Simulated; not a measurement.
Results of a calculation; reference values are marked as such.
Q: The mean radii <r> (bohr) of the occupied orbitals of an atom or ion are listed with their occupations. Code: a radial shooting solver on a logarithmic mesh with Libxc functionals. Model: scalar-relativistic Kohn-Sham, BLYP, spin-polarised, spherical densities, finite nucleus; Fermi nuclear charge, rms radius of each element as measured or else 0.836 A^(1/3) + 0.57 fm.

| orbital | occ. | <r> |
|---|---|---|
| 1s up | 1 | 0.01480 |
| 1s down | 1 | 0.01480 |
| 2s up | 1 | 0.06220 |
| 2s down | 1 | 0.06220 |
| 2p up | 3 | 0.05716 |
| 2p down | 3 | 0.05716 |
| 3s up | 1 | 0.1603 |
| 3s down | 1 | 0.1603 |
| 3p up | 3 | 0.1632 |
| 3p down | 3 | 0.1632 |
| 3d up | 5 | 0.1481 |
| 3d down | 5 | 0.1481 |
| 4s up | 1 | 0.3478 |
| 4s down | 1 | 0.3477 |
| 4p up | 3 | 0.3710 |
| 4p down | 3 | 0.3708 |
| 4d up | 5 | 0.3839 |
| 4d down | 5 | 0.3836 |
| 4f up | 7 | 0.3797 |
| 4f down | 7 | 0.3791 |
| 5s up | 1 | 0.6811 |

Name the element and its charge. Open shells, if any, are filled with parallel spins first.

A: Z = 87, francium, charge +26: Fr26+ in [Kr] 4d10 4f14 5s1. The 1s radius gives Z: for a bare nucleus <r> = (2 gamma + 1)/(2Z) with gamma = sqrt(1 - (Z/c)^2), 0.01463 bohr for Z = 87, and screening makes it slightly larger (0.01480 here). The occupations add up to 61, and the charge is Z minus that.

The calculation behind this took 0.24 s on one thread (processor not recorded).
